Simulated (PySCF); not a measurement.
Frontier levels across methods

Compound: C2H8B2.
Cartesian coordinates in Å at the PBE0-D3(BJ)/def2-SVP level; atoms count from 1:
```xyz
12
C2H8B2 angstrom
B     -0.771    1.556    0.393
B     -0.059    0.103   -0.002
C     -0.919   -1.185   -0.312
C      1.517   -0.029    0.008
H     -1.018    2.389   -0.455
H     -1.056    1.870    1.531
H     -0.403   -1.918   -0.952
H     -1.077   -1.678    0.668
H     -1.923   -0.991   -0.717
H      2.089    0.907    0.093
H      1.774   -0.651    0.887
H      1.878   -0.593   -0.868
```

Basis pcSseg-2 throughout (PySCF), one geometry. Geometry: PBE0-D3(BJ)/def2-SVP; no solvent, vibrations or thermal averaging.

Problem. How do the orbital energies, the gap and the dipole change with the method?

Solution. 
```json
{"method": "BLYP", "kind": "GGA", "HOMO (eV)": "-6.29", "LUMO (eV)": "-2.35", "gap (eV)": "3.95", "μ (D)": "0.78", "SCF cycles": "12"}
{"method": "OPBE", "kind": "GGA", "HOMO (eV)": "-6.29", "LUMO (eV)": "-2.28", "gap (eV)": "4.01", "μ (D)": "0.84", "SCF cycles": "13"}
{"method": "PBE", "kind": "GGA", "HOMO (eV)": "-6.35", "LUMO (eV)": "-2.50", "gap (eV)": "3.86", "μ (D)": "0.82", "SCF cycles": "12"}
{"method": "B97-D", "kind": "GGA", "HOMO (eV)": "-6.37", "LUMO (eV)": "-2.27", "gap (eV)": "4.10", "μ (D)": "0.79", "SCF cycles": "12"}
{"method": "KT2", "kind": "GGA", "HOMO (eV)": "-6.41", "LUMO (eV)": "-2.51", "gap (eV)": "3.89", "μ (D)": "0.78", "SCF cycles": "12"}
{"method": "LDA", "kind": "LDA", "HOMO (eV)": "-6.41", "LUMO (eV)": "-2.78", "gap (eV)": "3.63", "μ (D)": "0.86", "SCF cycles": "12"}
{"method": "BP86", "kind": "GGA", "HOMO (eV)": "-6.46", "LUMO (eV)": "-2.52", "gap (eV)": "3.94", "μ (D)": "0.82", "SCF cycles": "12"}
{"method": "KT3", "kind": "GGA", "HOMO (eV)": "-6.47", "LUMO (eV)": "-2.41", "gap (eV)": "4.06", "μ (D)": "0.77", "SCF cycles": "12"}
{"method": "B97-2", "kind": "global hybrid", "HOMO (eV)": "-7.41", "LUMO (eV)": "-1.46", "gap (eV)": "5.96", "μ (D)": "0.74", "SCF cycles": "12"}
{"method": "B3LYP", "kind": "global hybrid", "HOMO (eV)": "-7.49", "LUMO (eV)": "-1.72", "gap (eV)": "5.77", "μ (D)": "0.72", "SCF cycles": "12"}
{"method": "PBE0", "kind": "global hybrid", "HOMO (eV)": "-7.65", "LUMO (eV)": "-1.49", "gap (eV)": "6.16", "μ (D)": "0.74", "SCF cycles": "12"}
{"method": "mPW1PW91", "kind": "global hybrid", "HOMO (eV)": "-7.69", "LUMO (eV)": "-1.48", "gap (eV)": "6.22", "μ (D)": "0.74", "SCF cycles": "12"}
{"method": "BHandHLYP", "kind": "global hybrid", "HOMO (eV)": "-8.93", "LUMO (eV)": "-0.48", "gap (eV)": "8.45", "μ (D)": "0.65", "SCF cycles": "10"}
{"method": "CAM-B3LYP", "kind": "range-separated hybrid", "HOMO (eV)": "-9.10", "LUMO (eV)": "-0.43", "gap (eV)": "8.67", "μ (D)": "0.69", "SCF cycles": "11"}
{"method": "wB97X-D", "kind": "range-separated hybrid", "HOMO (eV)": "-9.57", "LUMO (eV)": "0.41", "gap (eV)": "9.98", "μ (D)": "0.71", "SCF cycles": "11"}
{"method": "LC-wPBE", "kind": "range-separated hybrid", "HOMO (eV)": "-10.44", "LUMO (eV)": "0.80", "gap (eV)": "11.23", "μ (D)": "0.71", "SCF cycles": "11"}
{"method": "HF", "kind": "Hartree–Fock", "HOMO (eV)": "-10.84", "LUMO (eV)": "1.78", "gap (eV)": "12.63", "μ (D)": "0.58", "SCF cycles": "9"}
```

The HOMO spans 4.55 eV, from BLYP down to HF, and the gap runs from 3.63 eV (LDA) to 12.63 eV (HF). Over the methods BLYP (0 %), OPBE (0 %), PBE (0 %), B97-D (0 %), KT2 (0 %), LDA (0 %), BP86 (0 %), KT3 (0 %), B97-2 (21 %), B3LYP (20 %), PBE0 (25 %), mPW1PW91 (25 %), BHandHLYP (50 %), HF (100 %), a straight line through the gap against the share of exact exchange rises by 0.88 eV for each 10 % (correlation coefficient 0.999). The dipole ranges from 0.58 D (HF) to 0.86 D (LDA). This basis has no diffuse functions.

The vertical ΔSCF ionisation energy at wB97X-D/def2-SVPD is 9.94 eV; −ε(HOMO) comes closest to it with wB97X-D (9.57 eV).

Timing: 18 timed runs behind this (inputs of 12 atoms) needed 12 to 39 s of wall time each (median 30 s), on one thread of Arm Neoverse V1 (where recorded). Of these: HF/pcSseg-2 NMR shielding, 12 s; PBE0/pcSseg-2 NMR shielding, 23 s; LDA/pcSseg-2 NMR shielding, 27 s; PBE/pcSseg-2 NMR shielding, 31 s; B97-D/pcSseg-2 NMR shielding, 32 s; LC-wPBE/pcSseg-2 NMR shielding, 39 s. The times give a sense of scale, and aren't a controlled comparison. Some hosts were shared with other jobs, which can slow a run.
